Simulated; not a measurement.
Values are calculated unless marked as measured or tabulated.
Species: V5+. Configuration: [Ar] (the NIST ground configuration).

Level of theory: scalar-relativistic Kohn-Sham, LDA (Slater exchange, Perdew-Wang correlation), spin-polarised, spherical densities, finite nucleus; Fermi nuclear charge, rms radius 3.6002 fm (a radial shooting solver on a logarithmic mesh with Libxc functionals).

Energy parts (hartree):
| part | energy |
|---|---|
| total | -941.05874 |
| kinetic | 949.48652 |
| electron-nucleus | -2189.09450 |
| Hartree | 339.38978 |
| exchange-correlation | -40.84053 |

Orbitals (lengths in bohr, moments of r in powers of bohr; r(max) is where P^2 peaks):
orbital  occ.  eigenvalue (hartree)      <r>       <r^4>   r(max)
1s          2             -199.5878  0.06658  0.00009138  0.04358
2s          2             -25.11685   0.3089     0.02230   0.2562
2p          6             -21.49936   0.2744     0.01762   0.2082
3s          2              -5.30346   0.9069       1.381   0.8031
3p          6              -4.31475   0.9425       1.741   0.8168

The highest occupied level is 3p at -117.41 eV. For comparison, the ionisation energy in NIST's Atomic Spectra Database is 128.13 eV (measured). In exact Kohn-Sham theory the highest level is minus the ionisation energy, but local and semilocal functionals leave it too shallow, through self-interaction and a potential that decays too fast; potentials with the right tail come closer.

The run behind this took 5.9 s of wall time on one thread (processor not recorded).
